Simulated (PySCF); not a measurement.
Input of a run (PBE0-D3(BJ)/def2-SVP geometry optimisation, gas phase (PySCF 2.14.0)), started from GFN2-xTB:
```
{"job": {"xc": "PBE0", "basis": "def2-SVP", "d3": "d3bj", "grid": 1, "shake": 0.01, "kind": "geom"}, "charge": 0, "multiplicity": 1}
B      2.248570     0.349010     0.133180
B      0.736240     0.025260    -0.438940
C     -0.565120    -0.012390     0.417060
C     -1.878830     0.326460    -0.188960
C     -1.720540    -0.931570     0.038780
H      2.655820     1.471900     0.154900
H      2.979820    -0.450120     0.519630
H      0.583330    -0.207030    -1.584540
H     -0.471990     0.207960     1.514330
H     -2.501420     1.139490    -0.510440
H     -2.027760    -1.944800     0.069060
```

Output (energies in Eh, forces in Eh/bohr):
```
step   0  E = -167.13165370  max force = 0.025169
step   1  E = -167.13653379  max force = 0.008017
step   2  E = -167.13668045  max force = 0.001818
step   3  E = -167.13670771  max force = 0.001517
step   4  E = -167.13672307  max force = 0.000652
step   5  E = -167.13672933  max force = 0.000491
step   6  E = -167.13673043  max force = 0.000317
optimisation converged
```

Summarise the run.

The energy falls by 13.3 kJ/mol over 7 energy and gradient evaluations, the largest force component goes from 0.0252 to 3.2e-04 Eh/bohr, and the atoms move by 0.053 Å rms after alignment. The bond that changes most is B1–H7 (three-coordinate boron to B–H hydrogen), which lengthens by 0.064 Å. Bonds longer at the end by more than 0.005 Å: 8 of 11; shorter: 3. Among the angles that change most is B1–B2–H8, from 119.7° to 115.4°. The energy never rose by more than 1e-6 Eh on the way. The first step brought 96 % of the lowering.

What are the final bond lengths?

B1–B2 1.656 Å, B2–C3 1.549 Å, C3–C4 1.537 Å, C4=C5 1.283 Å, C3–C5 1.537 Å, B1–H6 1.214 Å, B1–H7 1.214 Å, B2–H8 1.222 Å, C3–H9 1.102 Å, C4–H10 1.086 Å, C5–H11 1.086 Å. Numbering counts from 1 in the input's order; the species is `BBC1C=C1`.

The run used 100 basis functions and 43 SCF cycles in all.

No PBE0-D3(BJ)/def2-SVP frequencies stand behind this structure, so it isn't proved a minimum. One conformer, not necessarily the lowest.

Conformer computed: `[BH2:1][BH:2][CH:3]1[CH:4]=[CH:5]1`: B1–B2–C3–C4 150°.

Timing: the PBE0-D3(BJ)/def2-SVP geometry optimisation behind this (11 atoms in its input) needed 18 s (wall time) on one thread of Arm Neoverse V2, with a peak memory of 0.4 GiB. The host was shared with other jobs, which can slow a run.
